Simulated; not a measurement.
Values are calculated unless marked as measured or tabulated.
Species: Cf44+. Configuration: [Kr] 4d10 4f8. Level of theory: Dirac Kohn-Sham, LB94 model potential, spin-unpolarised, spherical densities, finite nucleus; open shells fill j = l - 1/2 first; Fermi nuclear charge, rms radius 5.84 fm (estimated from 0.836 A^(1/3) + 0.57 fm) (a radial shooting solver on a logarithmic mesh with Libxc functionals).

Normalised radial functions P(r) = r R(r) (large component), r in bohr:

r            5s1/2    5p1/2
0.0008561   0.2074   0.0427
0.001106    0.2406   0.0533
0.001417    0.2749   0.0663
0.001831    0.3113   0.0836
0.002365    0.3460   0.1060
0.003055    0.3749   0.1351
0.003946    0.3920   0.1728
0.005097    0.3888   0.2211
0.006584    0.3548   0.2816
0.008505    0.2785   0.3544
0.0109      0.1554   0.4333
0.01408    -0.0237   0.5135
0.01819    -0.2398   0.5720
0.02349    -0.4490   0.5750
0.03035    -0.5741   0.4780
0.0392     -0.5188   0.2416
0.05063    -0.2174  -0.1319
0.06541     0.2780  -0.5478
0.08382     0.7152  -0.7911
0.1083      0.7595  -0.6290
0.1399      0.1723   0.0306
0.1807     -0.7339   0.8377
0.2334     -1.1149   1.0768
0.3015     -0.3628   0.2970
0.3894      1.0219  -1.0186
0.503       1.7593  -1.7313
0.6446      1.3454  -1.3588
0.8327      0.5300  -0.5621
1.076       0.1008  -0.1146
1.389       0.0080  -0.0099

5s1/2 (empty): eigenvalue -1847.4 eV, 4 radial nodes at r = 0.0137, 0.0571, 0.147, 0.323 bohr, <r> = 0.507 bohr, 90 % of the charge inside 0.705 bohr. 5p1/2 (empty): eigenvalue -1765.7 eV, 3 radial nodes at r = 0.0466, 0.139, 0.320 bohr, <r> = 0.511 bohr, 90 % of the charge inside 0.714 bohr.

Run time: the calculation behind this took 0.16 s (wall time) on one thread (processor not recorded).
